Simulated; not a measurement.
Basis sets compared for Cu(C2H4)(NH2) (C2H6CuN). Total charge 0; singlet. Geometry PBE0-D4/def2-SVP. The program on 2 threads of Arm Neoverse V1 on a shared host; times are rough, and most runs start from earlier orbitals.

```xyz
10

C    -0.077   -0.887    1.236
C     0.427   -1.456    0.080
Cu   -0.070    0.460   -0.254
N    -0.300    2.001   -1.121
H     0.589   -0.503    2.016
H    -1.122   -1.032    1.530
H    -0.204   -2.067   -0.574
H     1.507   -1.539   -0.087
H    -1.135    2.278   -1.626
H     0.385    2.745   -1.200
```

Binding counts from free atoms (C triplet, Cu doublet, N quartet, H doublet) in the same basis, without a counterpoise term.

| level | functions | energy (Eh) | HOMO (eV) | LUMO (eV) | binding per atom (eV) | wall time |
| --- | --- | --- | --- | --- | --- | --- |
| PBE-D4/def2-SVP | 103 | -1774.3325 | -4.16 | -1.70 | 3.80 | 1.9 s |
| PBE0-D4/def2-SVP | 103 | -1774.3406 | -5.16 | -0.92 | 3.67 | 2.2 s |

(1) Estimate the rows for PBE-D4/def2-TZVP (with forces), PBE0-D4/def2-TZVP.

Results:

(1) 
```json
{"level": "PBE-D4/def2-TZVP (with forces)", "functions": "174", "energy (Eh)": "-1774.7444", "HOMO (eV)": "-4.61", "LUMO (eV)": "-2.00", "binding per atom (eV)": "3.75", "wall time": "3.4 s"}
{"level": "PBE0-D4/def2-TZVP", "functions": "174", "energy (Eh)": "-1774.7402", "HOMO (eV)": "-5.57", "LUMO (eV)": "-1.17", "binding per atom (eV)": "3.63", "wall time": "4 s"}
```
